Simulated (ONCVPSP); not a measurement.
## PBE ONCV dataset for europium (Eu), scalar-relativistic all-electron reference.

* Element: europium (Eu)
* Generator: ONCVPSP 4.0.1
* Type: optimised norm-conserving Vanderbilt (ONCV)
* Functional: PBE
* Relativity: scalar-relativistic
* Frozen core: [Kr] 4d10
* Valence charge: 17
* Reference configuration: 4f7 5s2 5p6 6s2
* Partial waves: 5s+6s: rc 2.45 bohr, ncon 4, nbas 8, qcut 5.5 1/bohr, 2 projectors; 5p: rc 2.75 bohr, ncon 3, nbas 6, qcut 4.4 1/bohr, 2 projectors, debl 2.7 Ha; d scattering state at 0.2 Ha: rc 2.10 bohr, ncon 4, nbas 6, qcut 4 1/bohr, 1 projector; 4f: rc 0.75 bohr, ncon 4, nbas 8, qcut 13.9 1/bohr, local
* Local potential: the f channel
* Core correction: Teter function, fcfact 1.75, rcfact 1.5

All-electron outer shells of the reference configuration (PBE, scalar-relativistic, ld1.x):

| shell | level (eV) | outermost node (bohr) | outermost maximum (bohr) |
| --- | --- | --- | --- |
| 5s | -44.66 | 0.67 | 1.23 |
| 5p | -23.77 | 0.72 | 1.41 |
| 6s | -3.62 | 1.67 | 3.60 |
| 4f | -2.72 | – | 0.60 |

(1) Does this generation succeed?

Results:

(1) No. ONCVPSP 4.0.1 stopped with "sratom123: lschfb convergence ERROR n,l,iter= 4 3 4": the all-electron bound-state solver failed for one shell.

Time and hardware: the ONCVPSP run behind this lasted 0.06 s of wall time on one thread (processor not recorded).
